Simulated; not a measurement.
Charge is removed step by step from the 5s up level of Nb, starting from [Kr] 4d4 5s(up 1, down 0). All-electron calculation, scalar-relativistic Kohn-Sham, PBE, spin-polarised, spherical densities, point nucleus; open shells are filled with parallel spins first (spin-orbit coupling, left out, can overturn this in heavy ions). Program: a radial shooting solver on a logarithmic mesh with Libxc functionals. At the starting occupation the eigenvalue is -4.478 eV. Estimate the energy to remove one whole electron from this level, the eigenvalue at the end, and how far E(n) bends from a straight line.

Answer. Delta-SCF 7.163 eV; final eigenvalue -9.950 eV; the deviation from the straight line is -0.684 eV at 0.5 electron removed, the largest on the grid computed. Slater's transition state (half an electron removed) gives 7.140 eV. Integrating minus the eigenvalue over the occupation (Janak's theorem) gives 7.164 eV. In this scalar-relativistic scheme the density is built from large components alone, so the theorem holds only approximately. The mean slope of the eigenvalue, de/dn, is 5.47 eV per electron. Ionisation energy of Nb in the NIST Atomic Spectra Database: 6.759 eV (measured).

Cost: 9 timed runs behind this needed 0.19 to 0.2 s of wall time each (median 0.19 s), on one thread (processor not recorded).
